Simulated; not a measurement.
The gradient vanishes at this geometry of [NbH4]+ (point group D4h).

```xyz
5

Nb     0.0000     0.0000     0.0000
H      1.8719     0.0000     0.0000
H      0.0000     1.8719     0.0000
H     -1.8719     0.0000     0.0000
H      0.0000    -1.8719     0.0000
```
Charge +1, spin multiplicity 1.

Task: Is this stationary point a minimum or a saddle point for PBE/def2-TZVP with def2 ECPs, restricted? Give the evidence from the Hessian.

Result: Saddle of order 4, 6797i, 2238i, 2088i, 2088i cm⁻¹. Modes (cm⁻¹): 6797i, 2238i, 2088i, 2088i, 294, 1138, 1138, 1611, 1635. The lowest imaginary mode moves mainly H2, H3, H4, H5. Stepping along it and relaxing lowers the energy by 126.6 kcal/mol: the bonds are kept, in a shape that is tetrahedral (that point against this one: H–Nb 1.73 against 1.87 Å; sorted bond angles differing by up to 71°), and the point group is then Td (minimum). At the first point: An imaginary wavenumber of thousands of cm⁻¹ is too large for a motion of nuclei on one smooth surface; it usually comes from a determinant near an instability or a crossing of states.
